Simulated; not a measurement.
Tl XVII, 65 electrons, occupied as [Kr] 4d10 4f14 5s2 5p3. All-electron calculation, non-relativistic Kohn-Sham, TPSS, spin-polarised, spherical densities, point nucleus; open shells are filled with parallel spins first (spin-orbit coupling, left out, can overturn this in heavy ions); meta-GGA in the generalised Kohn-Sham scheme; relativity is left out, which matters for an element this heavy. Program: a radial shooting solver on a logarithmic mesh with Libxc functionals.

Normalised radial functions P(r) = r R(r), r in bohr:

| r | 4d down | 4f down | 5s up |
|---|---|---|---|
| 0.002365 | 0.0002 | 0.0000 | 0.1129 |
| 0.003556 | 0.0006 | 0.0000 | 0.1530 |
| 0.005305 | 0.0018 | 0.0000 | 0.1947 |
| 0.007914 | 0.0056 | 0.0001 | 0.2249 |
| 0.01181 | 0.0169 | 0.0003 | 0.2166 |
| 0.01775 | 0.0491 | 0.0012 | 0.1285 |
| 0.02649 | 0.1295 | 0.0051 | -0.0608 |
| 0.03951 | 0.3061 | 0.0199 | -0.2925 |
| 0.05895 | 0.6121 | 0.0698 | -0.3534 |
| 0.08864 | 0.9460 | 0.2168 | -0.0006 |
| 0.1322 | 0.8830 | 0.5428 | 0.4884 |
| 0.1973 | -0.0141 | 1.0551 | 0.2542 |
| 0.2943 | -1.2996 | 1.4981 | -0.6280 |
| 0.4426 | -1.6517 | 1.4494 | -0.4170 |
| 0.6603 | -0.8915 | 0.8960 | 0.9307 |
| 0.985 | -0.2014 | 0.3116 | 1.2086 |
| 1.469 | -0.0141 | 0.0462 | 0.3967 |
| 2.21 | -0.0002 | 0.0017 | 0.0280 |

4d down: eigenvalue -709.62 eV, 1 radial node at r = 0.196 bohr, <r> = 0.439 bohr, 90 % of the charge inside 0.650 bohr. 4f down: eigenvalue -457.51 eV, 0 radial nodes, <r> = 0.444 bohr, 90 % of the charge inside 0.696 bohr. 5s up: eigenvalue -405.01 eV, 4 radial nodes at r = 0.0237, 0.0887, 0.222, 0.504 bohr, <r> = 0.887 bohr, 90 % of the charge inside 1.24 bohr.

Timing: the calculation behind this needed 0.19 s (wall time) on one thread (processor not recorded).
